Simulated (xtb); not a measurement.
C₂H₆Cd, singlet, geometry from GFN2-xTB (such geometries of metal compounds can be far from the true shape). Base run: GFN1-xTB (xtb 6.7.1).

Geometry (Å):
```xyz
9

Cd    -0.0084     0.0068    -0.0090
C      1.7291     0.2620    -1.3553
H      2.4387    -0.5564    -1.2274
H      2.2522     1.1955    -1.1455
H      1.4211     0.2782    -2.4009
C     -1.6889    -0.2946     1.3986
H     -2.2178    -1.2234     1.1826
H     -2.4082     0.5224     1.3376
H     -1.3261    -0.3461     2.4259
```
Charge 0, spin multiplicity 1.
All else is at xtb's defaults.
Base energy -8.23802 Eh.

Variants of this job, named by their change:

```csv
change,ΔE vs base (eV),SCF cycles,dipole (D)
base,0.00,8,0.07
charge = 0; multiplicity = 5,13.50,10,0.01
charge = 1; multiplicity = 4,19.77,12,-
charge = 2; multiplicity = 1,31.48,9,-
charge = 1; multiplicity = 2,12.74,8,-
charge = -1; multiplicity = 2,-3.27,9,-
charge = 0; multiplicity = 3,4.04,9,0.13
```

All states are at the same geometry, so the differences are vertical. In GFN-xTB differences between charges lack an empirical shift and aren't ionisation energies, and spin states lack spin polarisation.
